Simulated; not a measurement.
Born–Oppenheimer molecular dynamics of C$_{2}$H$_{9}$BO (13 atoms, charge 0, multiplicity 1). It starts from a rough guess of a transition structure, not a stationary point.

These are results of UKS PBE-D4/STO-3G, not measurements.

```yaml
ensemble: NVE (velocity Verlet)
time_step: 0.5 fs
steps_asked: 150
starting_velocities_drawn_for: 100 K
seed: 824735
```

Frames 2.5 fs apart, positions in Å.

Velocities at 25.0 fs (Å/ps):

```
B 0.15 -14.95 -9.07
C -0.10 12.69 5.63
H -15.39 6.72 11.59
H 11.27 12.42 18.67
H 18.02 -68.93 22.28
O 9.41 1.41 -8.07
C -12.28 1.91 3.17
H 4.71 -8.47 12.88
H -5.21 13.46 16.29
H -9.00 24.51 18.17
H -0.74 -5.19 18.97
H 9.32 -3.42 -2.58
H -16.33 -7.10 4.06
```

```xyz
13
Properties=species:S:1:pos:R:3 time_fs=25.0 energy_less_start_eV=-0.863 T=705
B -0.440 -0.559 0.680
C -0.676 0.845 1.210
H -1.397 -1.224 0.783
H 0.609 -0.997 0.809
H -1.092 -0.065 -1.432
O -0.322 -0.391 -0.981
C 1.020 -0.443 -1.524
H -0.581 1.000 2.325
H -1.650 1.172 0.749
H 0.126 1.457 0.705
H 1.740 0.062 -0.805
H 1.053 0.015 -2.557
H 1.363 -1.521 -1.652
13
Properties=species:S:1:pos:R:3 time_fs=27.5 energy_less_start_eV=-1.112 T=877
B -0.441 -0.599 0.654
C -0.675 0.882 1.223
H -1.432 -1.231 0.810
H 0.654 -0.992 0.875
H -1.139 -0.187 -1.473
O -0.294 -0.392 -0.991
C 0.993 -0.439 -1.520
H -0.585 0.976 2.328
H -1.653 1.220 0.822
H 0.091 1.529 0.769
H 1.716 0.043 -0.781
H 1.075 0.010 -2.545
H 1.311 -1.520 -1.634
13
Properties=species:S:1:pos:R:3 time_fs=30.0 energy_less_start_eV=-0.856 T=702
B -0.441 -0.636 0.627
C -0.673 0.919 1.231
H -1.440 -1.276 0.820
H 0.680 -1.025 0.956
H -1.197 -0.279 -1.598
O -0.273 -0.394 -0.986
C 0.980 -0.437 -1.525
H -0.613 0.948 2.310
H -1.657 1.295 0.939
H 0.061 1.631 0.848
H 1.657 0.019 -0.794
H 1.090 0.022 -2.514
H 1.260 -1.501 -1.610
13
Properties=species:S:1:pos:R:3 time_fs=32.5 energy_less_start_eV=-1.091 T=863
B -0.439 -0.663 0.606
C -0.671 0.949 1.232
H -1.406 -1.339 0.801
H 0.632 -1.074 1.009
H -1.067 -0.392 -1.648
O -0.279 -0.395 -0.976
C 0.983 -0.441 -1.540
H -0.640 0.912 2.336
H -1.684 1.385 1.058
H 0.053 1.748 0.921
H 1.628 0.021 -0.796
H 1.095 0.065 -2.510
H 1.245 -1.512 -1.603
13
Properties=species:S:1:pos:R:3 time_fs=35.0 energy_less_start_eV=-0.816 T=674
B -0.438 -0.675 0.594
C -0.671 0.974 1.232
H -1.349 -1.402 0.755
H 0.541 -1.130 1.020
H -0.906 -0.524 -1.676
O -0.300 -0.393 -0.959
C 0.999 -0.450 -1.559
H -0.645 0.867 2.369
H -1.700 1.458 1.151
H 0.042 1.827 0.993
H 1.647 0.047 -0.777
H 1.086 0.120 -2.529
H 1.275 -1.544 -1.628
13
Properties=species:S:1:pos:R:3 time_fs=37.5 energy_less_start_eV=-0.770 T=640
B -0.444 -0.668 0.590
C -0.675 0.993 1.237
H -1.312 -1.458 0.694
H 0.493 -1.197 1.006
H -0.905 -0.701 -1.787
O -0.318 -0.388 -0.938
C 1.026 -0.459 -1.576
H -0.619 0.821 2.350
H -1.677 1.485 1.199
H 0.022 1.838 1.057
H 1.672 0.054 -0.795
H 1.056 0.150 -2.530
H 1.327 -1.546 -1.680
13
Properties=species:S:1:pos:R:3 time_fs=40.0 energy_less_start_eV=-0.715 T=602
B -0.459 -0.647 0.594
C -0.681 1.002 1.250
H -1.316 -1.485 0.634
H 0.511 -1.258 0.980
H -0.915 -0.875 -1.766
O -0.336 -0.383 -0.930
C 1.059 -0.465 -1.587
H -0.571 0.775 2.308
H -1.657 1.476 1.196
H 0.030 1.812 1.091
H 1.698 0.032 -0.854
H 1.015 0.144 -2.510
H 1.381 -1.512 -1.749
13
Properties=species:S:1:pos:R:3 time_fs=42.5 energy_less_start_eV=-1.121 T=886
B -0.475 -0.622 0.605
C -0.687 0.995 1.264
H -1.351 -1.456 0.593
H 0.533 -1.262 0.936
H -0.874 -0.999 -1.562
O -0.351 -0.380 -0.942
C 1.086 -0.468 -1.592
H -0.519 0.732 2.316
H -1.683 1.456 1.157
H 0.082 1.778 1.080
H 1.759 0.019 -0.893
H 0.975 0.129 -2.507
H 1.433 -1.488 -1.825
13
Properties=species:S:1:pos:R:3 time_fs=45.0 energy_less_start_eV=-1.280 T=998
B -0.491 -0.595 0.622
C -0.689 0.975 1.277
H -1.403 -1.368 0.582
H 0.516 -1.193 0.885
H -0.857 -1.156 -1.334
O -0.357 -0.375 -0.963
C 1.102 -0.469 -1.595
H -0.493 0.712 2.362
H -1.714 1.426 1.113
H 0.131 1.718 1.032
H 1.844 0.025 -0.899
H 0.948 0.123 -2.533
H 1.469 -1.492 -1.890
13
Properties=species:S:1:pos:R:3 time_fs=47.5 energy_less_start_eV=-1.201 T=944
B -0.504 -0.563 0.639
C -0.687 0.943 1.292
H -1.469 -1.249 0.605
H 0.488 -1.095 0.859
H -0.857 -1.360 -1.154
O -0.353 -0.369 -0.986
C 1.111 -0.466 -1.598
H -0.512 0.739 2.384
H -1.692 1.379 1.088
H 0.135 1.623 0.971
H 1.885 0.019 -0.918
H 0.948 0.121 -2.551
H 1.470 -1.491 -1.921
13
Properties=species:S:1:pos:R:3 time_fs=50.0 energy_less_start_eV=-1.195 T=939
B -0.520 -0.522 0.656
C -0.681 0.903 1.307
H -1.542 -1.136 0.654
H 0.499 -1.030 0.881
H -0.760 -1.419 -0.997
O -0.349 -0.372 -1.014
C 1.114 -0.461 -1.604
H -0.564 0.805 2.385
H -1.643 1.337 1.083
H 0.114 1.530 0.910
H 1.868 -0.002 -0.954
H 0.981 0.117 -2.542
H 1.433 -1.475 -1.909
13
Properties=species:S:1:pos:R:3 time_fs=52.5 energy_less_start_eV=-0.992 T=795
B -0.536 -0.480 0.672
C -0.673 0.861 1.320
H -1.596 -1.051 0.709
H 0.522 -1.011 0.940
H -0.586 -1.339 -0.894
O -0.344 -0.387 -1.043
C 1.107 -0.455 -1.612
H -0.613 0.885 2.415
H -1.630 1.331 1.078
H 0.111 1.483 0.860
H 1.849 -0.009 -0.956
H 1.034 0.129 -2.536
H 1.380 -1.482 -1.872
```

Of the whole run (75 fs, mean temperature of the second half 741 K): The conserved energy stayed within 0.56 meV per atom of its start (net change -0.23 meV per atom), so the integration is sound. The system heated up, since it started high on the potential surface and ran downhill. A run of 0.075 ps of so small a system gives no equilibrium averages. The orbitals stay closed-shell, which can raise the energy where a bond breaks towards radicals; this wasn't checked here. Limits of this set-up: minimal basis.

The run took 4.8 min on 1 thread of Intel(R) Xeon(R) Platinum 8488C (Sapphire Rapids) (shared host), peak memory 0.12 GiB.
